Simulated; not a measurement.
One start relaxed at several levels (unnamed code in def2-TZVP; PBE unrestricted, r2SCAN unrestricted, B3LYP (VWN5) unrestricted, PBE0 unrestricted): [Cl2GeH]+, multiplicity 1.

```xyz
4

Cl    -0.9649    -1.7412     0.0034
Ge     0.1787     0.0159     0.0008
Cl    -0.9011     1.7373     0.0087
H      1.6874    -0.0120    -0.0128
```
Charge +1, spin multiplicity 1.

Bonds are judged by distance (1.2 times the sum of covalent radii, 1.32 for bridging hydrogen, 1.5 where pieces are held stiffly; atoms across a flat four-ring of two O, N, S or halogen bridges, and doubly bridged s-block atoms, are not joined).

```tsv
level	first stationary point	lowering from it (kcal/mol)	final structure	point group	Cl–Ge bonds (Å)	Ge–H bonds (Å)	lowest mode (cm⁻¹)	rough cost (core-s, shared machine)
PBE	minimum	0.0	same bonds	C2v	2.066	1.535	148	50
r2SCAN	minimum	0.0	same bonds	C2v	2.046	1.519	156	100
B3LYP (VWN5)	minimum	0.0	same bonds	C2v	2.062	1.525	153	90
PBE0	minimum	0.0	same bonds	C2v	___	___	156	100
```

Question: Estimate the withheld PBE0 entries.

Answer: 
- PBE0, Cl–Ge bonds (Å): 2.045
- PBE0, Ge–H bonds (Å): 1.522

No other multiplicity that converged ends lower. At the end point <S²> = 0.00.
